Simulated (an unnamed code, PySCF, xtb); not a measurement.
Pulling on the Be1–H2 bond in BeHI (SMILES [BeH][I]) (multiplicity 1 held, fragments rigid). Energies count from the point at 1.323 Å.
Geometry at that point (charge 0, multiplicity 1):
```xyz
3

Be     0.000     0.000    -1.962
H      0.000     0.000    -3.285
I      0.000     0.000     0.210
```

R- and RO- levels are restricted; in cc, def2 and unpolarised 6-31G sets they are followed outwards from rest. Active spaces are followed from a long bond inwards. Curves can end on different states.

Cores are frozen in the correlated methods. Filled d and f shells under p-block atoms count as core. Rows in LANL2DZ carry no dispersion term and start afresh at each structure. LANL2DZ brings its own core potentials from Na on.

The values were computed with the unnamed code (Gaussian basis) for Hartree–Fock, density functionals and correlated methods; PySCF for LANL2DZ rows; xtb for the GFN methods.  In def2 rows elements past Kr take small-core potentials, without spin–orbit coupling. The GFN methods have no spin term and hold the electronic entropy of 300 K.

```tsv
level	energy at R = 4.233 Å (kcal/mol)
GFN2-xTB	118.45
R-HF/def2-TZVPPD	152.46
R-BP86/LANL2DZ	117.17
R-B3LYP/LANL2DZ	128.80
R-MP2/def2-TZVPPD	125.30
R-SCS-MP2/def2-TZVPPD	[?]
R-CCSD/def2-TZVPPD	97.46
R-CCSD(T)/def2-TZVPPD	87.80
FIC-MRCISD+Q on CASSCF(2,2)/def2-TZVPPD	[?]
```

With the bond pulled this far, restricted CCSD and CCSD(T) end too high or turn over, which is a failure of the method: their values here are not the bond's true energy.

Q: What belongs in the gaps?

A: 
- R-SCS-MP2/def2-TZVPPD, energy at R = 4.233 Å (kcal/mol): 120.94
- FIC-MRCISD+Q on CASSCF(2,2)/def2-TZVPPD, energy at R = 4.233 Å (kcal/mol): 92.93

Doubts at one or more of the structures used: a restricted determinant that unrestricted orbitals would lower (R-HF/def2-TZVPPD, R-MP2/def2-TZVPPD, R-SCS-MP2/def2-TZVPPD, R-CCSD/def2-TZVPPD, R-CCSD(T)/def2-TZVPPD); other coupled-cluster roots lie near (R-CCSD/def2-TZVPPD, R-CCSD(T)/def2-TZVPPD); T1 above 0.05 (R-CCSD/def2-TZVPPD, R-CCSD(T)/def2-TZVPPD).

The unnamed code is a first-principles code.
